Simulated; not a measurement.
## Nudged elastic band run: CH$_{5}$ClFGa

The input (input.yaml):

```yaml
crystal:
  periodic: [false, false, false]
  atoms:
    - { symbol: Ga, position_ang: [0.028968, -0.025704, -0.053004] }
    - { symbol: Cl, position_ang: [-0.170501, 0.172968, 2.220187] }
    - { symbol: H, position_ang: [1.514521, 0.22288, -0.489437] }
    - { symbol: C, position_ang: [-1.723102, 0.014834, -0.930975] }
    - { symbol: H, position_ang: [-2.360198, -0.800524, -0.535791] }
    - { symbol: H, position_ang: [-2.217793, 0.982057, -0.710866] }
    - { symbol: H, position_ang: [-1.630817, -0.097026, -2.028706] }
    - { symbol: F, position_ang: [0.173167, -2.112189, 0.671601] }
    - { symbol: H, position_ang: [0.070057, -1.668795, 1.545993] }
basis:
  gaussian: { orbitals: def2-SVP }
hamiltonian:
  xc: pbe
  dispersion: d4
neb:
  order_check: false
  images: 5
  f_tol: 0.05
  max_iterations: 60
  final_atoms:
    - { symbol: Ga, position_ang: [0.00946993, 0.00218619, -0.01279438] }
    - { symbol: Cl, position_ang: [-0.21507527, 0.04582649, 2.26544789] }
    - { symbol: H, position_ang: [1.47757607, 0.36135836, -0.42818852] }
    - { symbol: C, position_ang: [-1.72893586, 0.02227352, -0.9171842] }
    - { symbol: H, position_ang: [-2.46053494, -0.57988888, -0.34494436] }
    - { symbol: H, position_ang: [-2.10323103, 1.06463703, -0.97444359] }
    - { symbol: H, position_ang: [-1.64816151, -0.37599096, -1.947845] }
    - { symbol: F, position_ang: [0.24198352, -2.11732016, 0.5750582] }
    - { symbol: H, position_ang: [0.1112111, -1.73458058, 1.47389596] }
  initial_path:
    images:
      - { positions_ang: [[0.028968, -0.025704, -0.053004], [-0.170501, 0.172968, 2.220187], [1.514521, 0.22288, -0.489437], [-1.723102, 0.014834, -0.930975], [-2.360198, -0.800524, -0.535791], [-2.217793, 0.982057, -0.710866], [-1.630817, -0.097026, -2.028706], [0.173167, -2.112189, 0.671601], [0.070057, -1.668795, 1.545993]] }
      - { positions_ang: [[0.01917373, -0.0170132, -0.03392191], [-0.11479909, 0.10738711, 2.34483401], [1.46304298, 0.15160495, -0.58600656], [-1.72005918, 0.01251278, -0.94988448], [-2.3312619, -0.84211242, -0.61313936], [-2.25163516, 0.94939686, -0.69885019], [-1.5909016, -0.04167247, -2.04488662], [0.14357433, -2.04194011, 0.6534803], [0.0671679, -1.5896625, 1.61737681]] }
      - { positions_ang: [[0.00937946, -0.0083224, -0.01483981], [-0.05909719, 0.04180621, 2.46948102], [1.41156495, 0.0803299, -0.68257613], [-1.71701636, 0.01019156, -0.96879396], [-2.3023258, -0.88370083, -0.69048772], [-2.28547733, 0.91673672, -0.68683437], [-1.5509862, 0.01368106, -2.06106724], [0.11398166, -1.97169121, 0.63535959], [0.06427879, -1.51053, 1.68876062]] }
      - { positions_ang: [[-0.00041481, 0.0003684, 0.00424228], [-0.00339528, -0.02377468, 2.59412803], [1.36008693, 0.00905485, -0.77914569], [-1.71397354, 0.00787033, -0.98770344], [-2.2733897, -0.92528925, -0.76783609], [-2.31931949, 0.88407658, -0.67481856], [-1.5110708, 0.06903459, -2.07724785], [0.08438899, -1.90144232, 0.61723889], [0.06138969, -1.4313975, 1.76014443]] }
      - { positions_ang: [[0.0028801, 0.00097433, -0.00143661], [-0.07395528, -0.00057429, 2.48456799], [1.39924998, 0.12648936, -0.66215997], [-1.71896098, 0.0126714, -0.96419703], [-2.33577145, -0.81015579, -0.62687218], [-2.24729001, 0.94426339, -0.77469357], [-1.5567677, -0.07930726, -2.03411357], [0.1369205, -1.9734016, 0.60317866], [0.07799683, -1.53245853, 1.66472827]] }
      - { positions_ang: [[0.00617501, 0.00158026, -0.00711549], [-0.14451527, 0.0226261, 2.37500794], [1.43841302, 0.24392386, -0.54517424], [-1.72394842, 0.01747246, -0.94069062], [-2.3981532, -0.69502233, -0.48590827], [-2.17526052, 1.00445021, -0.87456858], [-1.60246461, -0.22764911, -1.99097929], [0.18945201, -2.04536088, 0.58911843], [0.09460396, -1.63351955, 1.56931212]] }
      - { positions_ang: [[0.00946993, 0.00218619, -0.01279438], [-0.21507527, 0.04582649, 2.26544789], [1.47757607, 0.36135836, -0.42818852], [-1.72893586, 0.02227352, -0.9171842], [-2.46053494, -0.57988888, -0.34494436], [-2.10323103, 1.06463703, -0.97444359], [-1.64816151, -0.37599096, -1.947845], [0.24198352, -2.11732016, 0.5750582], [0.1112111, -1.73458058, 1.47389596]] }
```

Launched with:

```bash
$ dft run input.yaml --threads 2 --pin off --max-ram 3072MiB --backend cpu --events-out ev --progress --plain --runs-dir out
```

Output, in part (warnings, iteration lines, the closing report on the highest movable image, with atoms numbered from 0):

```
NEB end point (image 0): max|allowed force component| = 2.751e-2 eV/Å (the criterion of neb.relax_end_points is 1.000e-2)
NEB end point (image 6): max|allowed force component| = 1.112e-2 eV/Å (the criterion of neb.relax_end_points is 1.000e-2)
NEB iter   1: max|band force component| = 1.715e0 eV/Å  barrier→ = 0.6741 eV  barrier← = 0.6763 eV  Δτ_max = 0.1924 Å  (191 SCF iters)
NEB iter   2: max|band force component| = 1.113e0 eV/Å  barrier→ = 0.3560 eV  barrier← = 0.3582 eV  Δτ_max = 0.2000 Å  (140 SCF iters)
NEB iter   3: max|band force component| = 5.172e-1 eV/Å  barrier→ = 0.2043 eV  barrier← = 0.2065 eV  Δτ_max = 0.1809 Å  (144 SCF iters)
NEB iter   4: max|band force component| = 6.876e-1 eV/Å  barrier→ = 0.1835 eV  barrier← = 0.1857 eV  Δτ_max = 0.0913 Å  (141 SCF iters)
NEB iter   5: max|band force component| = 3.418e-1 eV/Å  barrier→ = 0.1358 eV  barrier← = 0.1379 eV  CI = image 3  Δτ_max = 0.0918 Å  (139 SCF iters)
NEB iter   6: max|band force component| = 3.313e-1 eV/Å  barrier→ = 0.1190 eV  barrier← = 0.1212 eV  CI = image 3  Δτ_max = 0.1831 Å  (137 SCF iters)
NEB iter   7: max|band force component| = 4.049e-1 eV/Å  barrier→ = 0.1057 eV  barrier← = 0.1078 eV  CI = image 3  Δτ_max = 0.1840 Å  (135 SCF iters)
NEB iter   8: max|band force component| = 8.601e-1 eV/Å  barrier→ = 0.0433 eV  barrier← = 0.0454 eV  CI = image 3  Δτ_max = 0.0905 Å  (136 SCF iters)
NEB iter   9: max|band force component| = 6.956e-1 eV/Å  barrier→ = 0.0548 eV  barrier← = 0.0570 eV  CI = image 3  Δτ_max = 0.0531 Å  (134 SCF iters)
NEB iter  10: max|band force component| = 3.496e-1 eV/Å  barrier→ = 0.0605 eV  barrier← = 0.0626 eV  CI = image 3  Δτ_max = 0.0920 Å  (135 SCF iters)
NEB iter  11: max|band force component| = 2.704e-1 eV/Å  barrier→ = 0.0389 eV  barrier← = 0.0410 eV  CI = image 3  Δτ_max = 0.1845 Å  (136 SCF iters)
NEB iter  12: max|band force component| = 2.724e-1 eV/Å  barrier→ = 0.0252 eV  barrier← = 0.0273 eV  CI = image 3  Δτ_max = 0.1193 Å  (134 SCF iters)
NEB iter  13: max|band force component| = 2.085e-1 eV/Å  barrier→ = 0.0106 eV  barrier← = 0.0128 eV  CI = image 3  Δτ_max = 0.1459 Å  (137 SCF iters)
NEB iter  14: max|band force component| = 2.235e-1 eV/Å  barrier→ = 0.0019 eV  barrier← = 0.0041 eV  CI = image 3  Δτ_max = 0.0563 Å  (134 SCF iters)
NEB iter  15: max|band force component| = 4.471e-1 eV/Å  barrier→ = -0.0005 eV  barrier← = 0.0016 eV  CI = image 4  Δτ_max = 0.0738 Å  (135 SCF iters)
NEB iter  16: max|band force component| = 2.711e-1 eV/Å  barrier→ = -0.0005 eV  barrier← = 0.0017 eV  CI = image 3  Δτ_max = 0.0808 Å  (134 SCF iters)
NEB iter  17: max|band force component| = 4.556e-1 eV/Å  barrier→ = -0.0016 eV  barrier← = 0.0006 eV  CI = image 1  Δτ_max = 0.1473 Å  (133 SCF iters)
NEB iter  18: max|band force component| = 2.079e-1 eV/Å  barrier→ = -0.0005 eV  barrier← = 0.0017 eV  CI = image 3  Δτ_max = 0.0283 Å  (133 SCF iters)
NEB iter  19: max|band force component| = 4.453e-1 eV/Å  barrier→ = -0.0012 eV  barrier← = 0.0009 eV  CI = image 1  Δτ_max = 0.1538 Å  (134 SCF iters)
NEB iter  20: max|band force component| = 1.988e-1 eV/Å  barrier→ = -0.0009 eV  barrier← = 0.0013 eV  CI = image 3  Δτ_max = 0.0355 Å  (136 SCF iters)
NEB iter  21: max|band force component| = 6.315e-2 eV/Å  barrier→ = -0.0002 eV  barrier← = 0.0020 eV  CI = image 3  Δτ_max = 0.0275 Å  (136 SCF iters)
NEB iter  22: max|band force component| = 6.727e-2 eV/Å  barrier→ = -0.0007 eV  barrier← = 0.0015 eV  CI = image 1  Δτ_max = 0.0257 Å  (137 SCF iters)
NEB iter  23: max|band force component| = 2.610e-2 eV/Å  barrier→ = -0.0004 eV  barrier← = 0.0017 eV  CI = image 1  Δτ_max = 0.0000 Å  (276 SCF iters)
Total energy: -68707.20717879 eV, -2524.9432924027 hartree
Atom 0 at     0.029321    -0.027878    -0.049740 Å, force    -0.001988    -0.000804     0.004619 eV/Å
Atom 1 at    -0.175366     0.161283     2.223357 Å, force    -0.002017    -0.000742     0.003220 eV/Å
Atom 2 at     1.511574     0.233111    -0.488975 Å, force    -0.002838    -0.001187    -0.000824 eV/Å
Atom 3 at    -1.721652     0.017683    -0.930767 Å, force     0.008409    -0.005359    -0.000233 eV/Å
Atom 4 at    -2.366520    -0.781978    -0.517030 Å, force    -0.001418     0.005004     0.002074 eV/Å
Atom 5 at    -2.205939     0.993997    -0.728030 Å, force    -0.000894     0.001009    -0.003278 eV/Å
Atom 6 at    -1.631368    -0.115913    -2.026308 Å, force    -0.002633    -0.000179    -0.000039 eV/Å
Atom 7 at     0.176558    -2.116340     0.665684 Å, force     0.000824    -0.001799    -0.003305 eV/Å
Atom 8 at     0.067694    -1.675464     1.540811 Å, force     0.002554     0.004058    -0.002233 eV/Å
Dipole moment:    -0.133437    -0.047519    -0.280798 e Å
```

The forces met the threshold. The highest image is an end point: on this band no image between the ends rises above it.

Final band:

```tsv
image	path coordinate (Å)	energy (eV)
0	0.00	0.000
1	0.05	0.000
2	0.15	-0.001
3	0.26	-0.001
4	0.37	-0.002
5	0.48	-0.002
6	0.59	-0.002
```

Run time: 100 s on 2 threads of Intel(R) Xeon(R) 6975P-C (Granite Rapids), on a shared host, peak memory 0.17 GiB.
